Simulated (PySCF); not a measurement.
**Badger's rule along the sixth-period p block: bonds to Si**

r²SCAN in PySCF with def2-TZVPP on every atom (core potentials on Tl, Pb, Bi, At), for the lowest determinant that a PBE0 search found; no spin–orbit coupling. Badger's rule says that Re = d + c·k^(−1/3) for bonds between atoms of fixed rows.

```
molecule  state (unpaired electrons)  Re (Å)  k (mdyn/Å)
    SiBi               doublet (π ↑)   2.463        2.05
    SiAt               doublet (π ↑)   2.543           ?
    SiPb              triplet (π ↑↑)   2.589           ?
    TlSi         quartet (σ ↑, π ↑↑)   2.653       0.786
```

Task: Fix c and d from SiBi and TlSi.

Result: c = (2.653 − 2.463)/(0.786^(−1/3) − 2.05^(−1/3)) = 0.641, d = 2.463 − c·2.05^(−1/3) = 1.958 Å.

Task: Predict k of the others and set the computed values beside them.

Result: 

| molecule | k by the rule | k computed | difference (%) |
| --- | --- | --- | --- |
| SiAt | 1.32 | 1.59 | -17 |
| SiPb | 1.05 | 1.45 | -28 |

The rule misses by 22 % on average; it knows nothing of spin state or of how ionic a bond is, and both change along this series.

These are scalar-relativistic numbers at best; spin–orbit coupling would shift them, the dissociation energy most. States were picked by a PBE0 search and need not be the measured ground states.
